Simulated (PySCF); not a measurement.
Work out the structure from these simulated measurements.

Elements present: C, F, H, O and Si. Monoisotopic mass: 203.9706 u.

* Triplet: lowest triplet excitation (Tamm–Dancoff): 2.72 eV [TDA B3LYP/def2-SVPD]
* Valence photoelectron: vertical ionisation energy: 9.55 eV [ΔSCF B3LYP/def2-SVPD]
* NMR, other nuclei: isotropic shieldings of nuclei other than C and H, by class: -421 (1 O), 326 (1 O), 264 (3 F), 388 (1 Si), 402 (1 Si), 447 (1 Si) ppm [GIAO KT3/pcSseg-1]
* 13C NMR: chemical shifts (computed TMS as zero) by class: 206.1 (1 C), 117.0 (1 C) ppm [GIAO KT3/pcSseg-1]
* UV, strongest line: among the 10 lowest singlet transitions: S2 at 4.91 eV (253 nm, f = 0.082) [TDDFT B3LYP/def2-SVPD]
* Rotational structure: rotational constants A, B, C: 1.814, 0.328, 0.318 GHz [PBE0-D3(BJ)/def2-SVP]
* Polarisability: 117.2 au [B3LYP/def2-SVPD]

Gas-phase values; electronic properties from PySCF, density fitting. Levels stand in brackets. The structure is a single PBE0-D3(BJ)/def2-SVP conformer in the gas phase; no vibrational or solvent corrections. NMR classes are plain means over equivalent atoms (diastereotopic ones count apart unless rotation or inversion swaps them), as if these changed places fast.

Question: Which formula fits the mass and the elements?

Answer: C2H7F3O2Si3 (calculated 203.9706). No other formula that holds each of these elements comes within 0.0003 u with a fitting electron parity and a possible valence count.

Question: Give a SMILES that accounts for the data.

Answer: Numbering: `[O:1]=[C:2]([SiH2:3][SiH2:4][O:5][SiH3:6])[C:7]([F:8])([F:9])[F:10]`. Its formula, C2H7F3O2Si3, gives 1 degree of unsaturation: 0 rings and 1 π bond in the structure found. 2 carbons fall into 2 classes; from least to most shielded: carbonyl carbon [C2] (206.1 ppm), CF3 carbon [C7] (117.0 ppm). The other shieldings belong to: -421 ppm, carbonyl oxygen [O1]; 326 ppm, siloxane oxygen [O5]; 264 ppm, fluorine of a CF3 group [F8/F9/F10]; 388 ppm, oxygen-bound silicon [Si4]; 402 ppm, oxygen-bound silicon [Si6]; 447 ppm, SiH2 silicon [Si3]. The first electron is taken from the HOMO, whose largest Löwdin shares are 0.40 on the carbonyl oxygen, 0.15 on the SiH2 silicon, 0.15 on the carbonyl carbon and 0.08 on the CF3 carbon. The optimised geometry has point group C1 and is an asymmetric top. Structure: `O=C([SiH2][SiH2]O[SiH3])C(F)(F)F`. The assignments are read from this structure; whether some other isomer fits the data as well wasn't checked.

Conformer computed: `[O:1]=[C:2]([SiH2:3][SiH2:4][O:5][SiH3:6])[C:7]([F:8])([F:9])[F:10]`: O1–C2–Si3–Si4 -82°, C2–Si3–Si4–O5 179°, Si3–Si4–O5–Si6 58°, O1–C2–C7–F8 10°.

Wall time of the runs with 17 atoms in the input: KT3/pcSseg-1 NMR shielding, 2.7 min; TDDFT B3LYP/def2-SVPD, 16 min; PBE0-D3(BJ)/def2-SVP geometry optimisation, 17 min. They ran on one thread of Intel Xeon at 2.5 GHz. This isn't a like-for-like benchmark. The hosts were shared with other jobs, which can slow a run.
